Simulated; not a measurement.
Ideal-gas functions of Cl3H3OSiTi, SMILES `[SiH3][O][Ti]([Cl])([Cl])[Cl]` at 800 K and 1 bar, from a frequency run at PBE0-D4/def2-TZVP.

Molar mass 201.34 g/mol, point group C3v (symmetry number 3), electronic degeneracy 1, moments of inertia 458.884, 682.2, 682.499 u Å². Harmonic wavenumbers (cm⁻¹, unscaled): 30, 30, 34, 117, 117, 129, 205, 205, 378, 504, 504, 527, 709, 709, 940, 948, 948, 1067, 2245, 2255, 2255.

Use S(trans) = R[1.5 ln M + 2.5 ln T − 1.1517]; rotational temperatures θ = 24.2544 K / I; S(rot) = R[ln(√π/σ · √(T³/θAθBθC)) + 1.5]; for each mode x = 1.438777 ν̃/T, S = R[x/(eˣ − 1) − ln(1 − e⁻ˣ)] and H = RT x/(eˣ − 1); 1 cm⁻¹ = 0.0119627 kJ/mol; R = 8.31446 J/(mol·K).

Problem. By hand: the entropy, in J/(mol·K).

Solution. Translation 195.5. Rotation: θ = 0.0529, 0.0356, 0.0355 K, giving 131.4. Vibration, mode by mode: 32.59, 32.59, 31.55, 21.29, 21.29, 20.48, 16.66, 16.66, 11.68, 9.41, 9.41, 9.06, 6.84, 6.84, 4.87, 4.82, 4.82, 4.06, 0.75, 0.74, 0.74, in all 267.1. Electronic 0.0. Sum 594.0 J/(mol·K).

Problem. By hand: H − E and G − E in kJ/mol, counted from the electronic energy.

Solution. Zero-point energy ½ × 14856 × 0.0119627 = 88.9; thermal vibration 82.9; translation, rotation and pV give 4 RT = 26.6. H − E = 198.4 kJ/mol, and G − E = 198.4 − 800 × 594.0/1000 = -276.8 kJ/mol.

Vibration gives 45 % of the entropy, 159.8 J/(mol·K) of it from the modes under 150 cm⁻¹: soft modes count most, and the harmonic formula is weakest for them. The sum counts one conformer and one mirror image; others add a mixing term.

Wall-clock times of runs on this molecule (9 atoms): PBE0-D4/def2-TZVP relaxation, 3.6 min; PBE0-D4/def2-TZVP vibrational analysis, 5.7 min. They ran on 4 threads of Arm Neoverse V2. The hosts were shared, and the program was a development build.
